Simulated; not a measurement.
Task: Excited configurations of neutral francium: one electron is placed in a higher orbital outside [Rn]. The ground configuration is [Rn] 7s1. Calculated with a radial shooting solver on a logarithmic mesh with Libxc functionals: Dirac Kohn-Sham, PBEsol, spin-unpolarised, spherical densities, finite nucleus; open shells fill j = l - 1/2 first; Fermi nuclear charge, rms radius 5.6951 fm. Excitation = E - E(ground); binding = E(ion) - E, where the ion is the core of charge +1; n* = 1/sqrt(2 binding) in atomic units, and the quantum defect is n - n*.

| outer orbital | excitation (eV) | binding (eV) | n* | quantum defect | eigenvalue (eV) | <r> (bohr) |
|---|---|---|---|---|---|---|
| 5f5/2 | 3.064 | 0.905 | 3.878 | 1.122 | -0.426 | 17.34 |
| 6f5/2 | 3.341 | 0.627 | 4.658 | 1.342 | -0.359 | 29.22 |
| 7p1/2 | 1.433 | 2.535 | 2.317 | 4.683 | -1.308 | 7.529 |
| 7d3/2 | 2.710 | 1.258 | 3.288 | 3.712 | -0.666 | 14.36 |
| 7f5/2 | 3.513 | 0.455 | 5.469 | 1.531 | -0.282 | 43.71 |

Estimate the row for 6d3/2.

Result: excitation (eV) 1.871; binding (eV) 2.097; n* 2.547; quantum defect 3.453; eigenvalue (eV) -0.597; <r> (bohr) 6.982. The Delta-SCF ionisation energy is 3.968 eV (NIST Atomic Spectra Database: 4.073 eV, measured). Self-interaction in the functional shifts the binding energies and quantum defects, so they are the method's values and not measured ones. Spin polarisation and multiplet splitting are left out, so open shells lie too high by an amount that depends on their filling.

Beside tabulated values, note that spin-unpolarised runs miss the spin-polarisation part of the exchange energy of open shells.

Timing: 8 timed runs behind this took 0.22 to 0.36 s of wall time each (median 0.27 s), on one thread (processor not recorded).
